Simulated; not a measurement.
The cobalt ion Co+, configuration [Ne] 3s2 3p5 3d8 4s1 (not the ground configuration). Calculated with a radial shooting solver on a logarithmic mesh with Libxc functionals: non-relativistic Kohn-Sham, exchange-only LDA, spin-polarised, spherical densities, point nucleus; open shells are filled with parallel spins first.

Radial electron density D(r) = 4 pi r^2 rho(r):

| r (bohr) | D(r) (e/bohr) | spin D(r) |
|---|---|---|
| 0.002441 | 0.8739 | 0.000392 |
| 0.002796 | 1.125 | 0.000505 |
| 0.003178 | 1.424 | 0.000640 |
| 0.003641 | 1.823 | 0.000820 |
| 0.004171 | 2.325 | 0.00105 |
| 0.004779 | 2.954 | 0.00134 |
| 0.005475 | 3.734 | 0.00170 |
| 0.006273 | 4.695 | 0.00214 |
| 0.00713 | 5.791 | 0.00266 |
| 0.008168 | 7.188 | 0.00334 |
| 0.009358 | 8.849 | 0.00417 |
| 0.01072 | 10.79 | 0.00518 |
| 0.01228 | 13.03 | 0.00642 |
| 0.01407 | 15.53 | 0.00793 |
| 0.01599 | 18.10 | 0.00968 |
| 0.01832 | 20.98 | 0.0120 |
| 0.02099 | 23.89 | 0.0149 |
| 0.02405 | 26.67 | 0.0187 |
| 0.02756 | 29.11 | 0.0238 |
| 0.03157 | 30.99 | 0.0309 |
| 0.03617 | 32.10 | 0.0407 |
| 0.04111 | 32.33 | 0.0537 |
| 0.0471 | 31.68 | 0.0730 |
| 0.05396 | 30.25 | 0.0997 |
| 0.06182 | 28.37 | 0.136 |
| 0.07083 | 26.56 | 0.183 |
| 0.08115 | 25.41 | 0.240 |
| 0.09223 | 25.40 | 0.301 |
| 0.1057 | 26.74 | 0.369 |
| 0.1211 | 29.33 | 0.431 |
| 0.1387 | 32.48 | 0.476 |
| 0.1589 | 35.15 | 0.494 |
| 0.182 | 36.23 | 0.487 |
| 0.2069 | 35.09 | 0.472 |
| 0.237 | 31.54 | 0.485 |
| 0.2716 | 26.33 | 0.585 |
| 0.3111 | 20.90 | 0.833 |
| 0.3565 | 16.76 | 1.27 |
| 0.4084 | 14.87 | 1.87 |
| 0.4642 | 15.09 | 2.50 |
| 0.5318 | 16.53 | 3.11 |
| 0.6093 | 17.85 | 3.48 |
| 0.698 | 17.92 | 3.51 |
| 0.7997 | 16.38 | 3.20 |
| 0.9162 | 13.61 | 2.67 |
| 1.05 | 10.36 | 2.06 |
| 1.193 | 7.489 | 1.56 |
| 1.367 | 5.050 | 1.16 |
| 1.566 | 3.329 | 0.913 |
| 1.794 | 2.210 | 0.767 |
| 2.055 | 1.498 | 0.668 |
| 2.355 | 1.028 | 0.570 |
| 2.676 | 0.7090 | 0.461 |
| 3.066 | 0.4533 | 0.334 |
| 3.513 | 0.2651 | 0.213 |
| 4.025 | 0.1374 | 0.117 |
| 4.611 | 0.06143 | 0.0547 |
| 5.283 | 0.02305 | 0.0211 |
| 6.004 | 0.007632 | 0.00714 |
| 6.879 | 0.001892 | 0.00180 |
| 7.881 | 0.0003631 | 0.000349 |

D(r) has 3 maxima, at r = 0.0398, 0.182, 0.655 bohr, and minima at 0.0865, 0.428 bohr, inside which lie 2.11, 10.88 electrons.

Cost: the calculation behind this took 0.12 s of wall time on one thread (processor not recorded).
